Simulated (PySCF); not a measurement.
## Run times: californium in cc-pVDZ-X2C

Measured wall times of calculations with PySCF 2.14 in cc-pVDZ-X2C (9s8p6d4f1g, 100 functions), with scalar relativity by spin-free X2C-1e, run from one Python driver. Hardware: 1 thread of Neoverse-V2 on a shared host, 1.3 GiB allowed. The two-electron integrals over 100 functions were computed once and kept in memory (19 CPU seconds with the set-up); the times below exclude them. Kohn-Sham runs start from converged Hartree-Fock orbitals.

Launch command (the driver calls PySCF for each step listed in the task file):

```bash
OMP_NUM_THREADS=1 python atomrun2.py TASK.json OUT
```

| species | step | iterations | wall time (s) |
| --- | --- | --- | --- |
| Cf [Rn] 5f10 7s2 | PW91 | 7 | 6.5 |
| Cf [Rn] 5f10 7s2 | B97-3 | 7 | 7.2 |
| Cf [Rn] 5f10 7s2 | MN15 | 8 | 14 |
| Cf⁺ [Rn] 5f10 7s1 | PW91 | 6 | 5.7 |
| Cf⁺ [Rn] 5f10 7s1 | B97-3 | 7 | 7.2 |
| Cf⁺ [Rn] 5f10 7s1 | MN15 | 9 | 16 |

Peak memory of the process: 0.63 GiB. Times on a shared host vary from run to run.
